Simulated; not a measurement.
Results of a calculation; reference values are marked as such.
Successive ionisation energies (eV) of one element, from differences of total energies of ions in their ground configurations, starting at charge 66: 7597.4, 7764.6, 7932.2, 8711.3, 8859.6, 9005.7, 9194.6, 9345.8, 9494.6, 10450.7, 10614.8, 23146, 23547, 23941, 24471, 24882, 25286, 28322, 28737, 114193, 115959. Level of theory: scalar-relativistic Kohn-Sham, LDA (Slater exchange, VWN5 correlation), spin-polarised, spherical densities, finite nucleus; open shells are filled with parallel spins first (spin-orbit coupling, left out, can overturn this in heavy ions); Fermi nuclear charge, rms radius 5.6951 fm (a radial shooting solver on a logarithmic mesh with Libxc functionals). Which element is it?

Answer. Francium (Z = 87). The first species listed is Fr66+ in [Ar] 3d3, the last Fr86+ in 1s1.

Timing: 21 timed runs behind this needed 0.04 to 0.14 s of wall time each (median 0.09 s), on one thread (processor not recorded).
